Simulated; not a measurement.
Problem. The mean radii <r> (bohr) of the occupied orbitals of an atom or ion are listed with their occupations. Method: scalar-relativistic Kohn-Sham, PBE, spin-polarised, spherical densities, finite nucleus; Fermi nuclear charge, rms radius of each element as measured or else 0.836 A^(1/3) + 0.57 fm; computed with a radial shooting solver on a logarithmic mesh with Libxc functionals.

| orbital | occ. | <r> |
|---|---|---|
| 1s up | 1 | 0.01016 |
| 1s down | 1 | 0.01016 |
| 2s up | 1 | 0.04262 |
| 2s down | 1 | 0.04262 |
| 2p up | 3 | 0.04255 |
| 2p down | 3 | 0.04255 |
| 3s up | 1 | 0.1111 |
| 3s down | 1 | 0.1111 |
| 3p up | 3 | 0.1202 |
| 3p down | 3 | 0.1202 |
| 3d up | 5 | 0.1107 |
| 3d down | 5 | 0.1107 |
| 4s up | 1 | 0.2371 |
| 4s down | 1 | 0.2371 |
| 4p up | 3 | 0.2647 |
| 4p down | 3 | 0.2647 |
| 4d up | 5 | 0.2733 |
| 4d down | 5 | 0.2733 |
| 4f up | 7 | 0.2601 |
| 4f down | 7 | 0.2601 |
| 5s up | 1 | 0.4699 |
| 5s down | 1 | 0.4699 |
| 5p up | 3 | 0.5419 |
| 5p down | 3 | 0.5419 |
| 5d up | 5 | 0.6137 |
| 5d down | 5 | 0.6136 |
| 6s up | 1 | 0.9754 |
| 6s down | 1 | 0.9731 |
| 5f up | 7 | 0.7524 |
| 5f down | 7 | 0.7506 |
| 6p up | 3 | 1.229 |
| 6p down | 3 | 1.223 |
| 7s up | 1 | 2.469 |
| 6d up | 5 | 1.834 |
| 6d down | 3 | 1.836 |
| 7d up | 1 | 10.04 |

Name the element and its charge. Open shells, if any, are filled with parallel spins first.

Solution. Z = 110, darmstadtium, charge 0: Ds in [Rn] 5f14 6d8 7s1 7d1. The 1s radius gives Z: for a bare nucleus <r> = (2 gamma + 1)/(2Z) with gamma = sqrt(1 - (Z/c)^2), 0.009967 bohr for Z = 110, and screening makes it slightly larger (0.01016 here). The occupations add up to 110, and the charge is Z minus that.

The calculation behind this took 0.47 s of wall time on one thread of Arm Neoverse V2. The host was shared with other jobs, which can slow a run.
